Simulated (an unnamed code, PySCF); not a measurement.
Gas-phase reaction 2 R1 → P1, each structure at its B3LYP-D3(BJ)/def2-TZVP stationary point, reached from a drawn start (curvature not checked).
P1, H4O2 (SMILES O.O) (charge 0, multiplicity 1):
```xyz
6

O     -1.17748    -0.37699     0.13760
H     -1.64252     0.28886     0.65614
H     -1.16971    -1.17254     0.68125
O      1.56351     0.50017    -0.18929
H      0.63954     0.20383    -0.16266
H      1.78677     0.55667    -1.12294
```
R1: H2O (SMILES O), charge 0, multiplicity 1.

P less R. No zero-point or thermal terms. One arrangement of each flexible species, with no search for the lowest. No counterpoise correction.

Frozen-core correlation throughout.

Programs: unnamed code; PySCF for the D3/D4 terms. Each number belongs to the level named beside it.

Question: What is the computed reaction energy (B3LYP-D4/def2-TZVPPD)?

Answer: -5.1 kcal/mol

Question: Give the reaction energy at the level wB97X-V/def2-TZVPPD.

Answer: -5.0 kcal/mol

Question: What is the computed reaction energy (CCSD/aug-cc-pVTZ)?

Answer: -4.9 kcal/mol
